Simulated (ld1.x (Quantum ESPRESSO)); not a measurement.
## niobium: RRKJ pseudisation with PBE, scalar-relativistic reference atom.

```json
{
 "Element": "Nb",
 "Generator": "ld1.x (Quantum ESPRESSO) 7.5",
 "Type": "norm-conserving RRKJ (Kleinman–Bylander form)",
 "Functional": "PBE",
 "Relativity": "scalar-relativistic",
 "Frozen core": "[Kr]",
 "Valence charge": "5",
 "Reference configuration": "4d4 5s0 5p0 (charge +1)",
 "Partial waves": "5p (bound, empty): rc 3.10 bohr; 4d (bound): rc 1.65 bohr; 5s (bound, empty): rc 1.35 bohr",
 "Local potential": "the s channel",
 "Core correction": "a·sin(br)/r model core, default radius (core density twice the valence density)"
}
```

All-electron outer shells of the reference configuration (PBE, scalar-relativistic, ld1.x):

```json
{"shell": "4p", "level (eV)": "-40.97", "outermost node (bohr)": "0.54", "outermost maximum (bohr)": "1.12"}
{"shell": "5s", "level (eV)": "-9.42", "outermost node (bohr)": "1.40", "outermost maximum (bohr)": "2.93"}
{"shell": "4d", "level (eV)": "-9.31", "outermost node (bohr)": "0.55", "outermost maximum (bohr)": "1.49"}
{"shell": "5p", "level (eV)": "-5.75", "outermost node (bohr)": "1.61", "outermost maximum (bohr)": "3.71"}
```

Task: Does this generation succeed?

Result: No. ld1.x (Quantum ESPRESSO) 7.5 stopped with "run_pseudo: Errors in PS-KS equation": the pseudo-atom solver did not find the valence states with the expected number of nodes, which is the usual sign of a ghost state. The 5s radius of 1.35 bohr lies inside the outermost node of the all-electron wave at 1.40 bohr. Before that it printed "Warning: n=3, l=2 expected 0 nodes, found *".

Timing: the calculation behind this lasted 0.46 s of wall time on one thread (processor not recorded).
